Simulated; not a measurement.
Basis sets compared for [Mn(CN)(H2O)5]3+ (CH₁₀MnNO₅³⁺). Total charge 3; quartet. Geometry PBE-D4/def2-SVP. The program on 6 threads of Intel Xeon on a shared host; times are rough, and most runs start from earlier orbitals.

| atom | x (Å) | y (Å) | z (Å) |
| --- | --- | --- | --- |
| Mn1 | -0.044 | -0.012 | 0.118 |
| C2 | -0.706 | -0.217 | 1.854 |
| N3 | -1.130 | -0.353 | 2.963 |
| O4 | 0.684 | 0.207 | -1.801 |
| H5 | 0.155 | 0.402 | -2.615 |
| H6 | 1.630 | 0.136 | -2.086 |
| O7 | -0.263 | -1.916 | -0.215 |
| H8 | -0.612 | -2.600 | 0.415 |
| H9 | -0.028 | -2.352 | -1.075 |
| O10 | 0.192 | 1.898 | 0.407 |
| H11 | -0.015 | 2.410 | 1.234 |
| H12 | 0.547 | 2.518 | -0.282 |
| O13 | 1.820 | -0.324 | 0.677 |
| H14 | 2.131 | -1.222 | 0.968 |
| H15 | 2.315 | 0.338 | 1.228 |
| O16 | -1.833 | 0.326 | -0.639 |
| H17 | -2.334 | 1.160 | -0.437 |
| H18 | -2.509 | -0.398 | -0.714 |

At PBE0-D4/def2-SVP, PBE0-D4/def2-TZVP the charge 3 quartet is spin-contaminated (final ⟨S²⟩ up to 3.91, 3.75 for a pure state).

```tsv
level	functions	energy (Eh)	HOMO (eV)	LUMO (eV)	wall time
PBE-D4/def2-SVP	179	-1623.5728	-21.48	-20.16	8 s
PBE0-D4/def2-SVP	179	-1623.5396	-23.01	-19.88	12 s
```

Problem. Estimate the rows for PBE-D4/def2-TZVP, PBE0-D4/def2-TZVP.

Solution. 
```json
{"level": "PBE-D4/def2-TZVP", "functions": "322", "energy (Eh)": "-1624.2927", "HOMO (eV)": "-21.55", "LUMO (eV)": "-20.08", "wall time": "15 s"}
{"level": "PBE0-D4/def2-TZVP", "functions": "322", "energy (Eh)": "-1624.2573", "HOMO (eV)": "-22.83", "LUMO (eV)": "-19.61", "wall time": "39 s"}
```
